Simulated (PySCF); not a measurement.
Someone meant to run B3LYP/def2-SV(P) in PySCF on BF, charge +1, doublet, geometry from GFN2-xTB (the spin is typed, not shown lowest).

Here is a job for PySCF.
```python
from pyscf import gto, scf, dft

mol = gto.Mole()
mol.atom = '''
    B    -0.00000000   -0.00000000   -0.77004248
    F     0.00000000    0.00000000    0.42780138
'''
mol.basis = 'def2-sv(p)'
mol.charge = 2
mol.spin = 1
mol.verbose = 4
mol.build()

mf = dft.UKS(mol)
mf.xc = 'b3lyp'
mf.kernel()
```

It wrote (shortened):

```
Traceback (most recent call last):
  File "input.py", line 12, in <module>
  File "site-packages/pyscf/gto/mole.py", line 2604, in build
  File "site-packages/pyscf/gto/mole.py", line 2392, in nelec
RuntimeError: Electron number 12 and spin 1 are not consistent
Note mol.spin = 2S = Nalpha - Nbeta, not 2S+1
```

### Question
What went wrong, and how is it mended?

### Answer
The charge was typed as 2. The program stops before any SCF cycle: `RuntimeError: Electron number 12 and spin 1 are not consistent`. Mend: charge=1.
```diff
 mol.basis = 'def2-sv(p)'
-mol.charge = 2
+mol.charge = 1
 mol.spin = 1
```
The mended run converges to -124.16419 Eh.
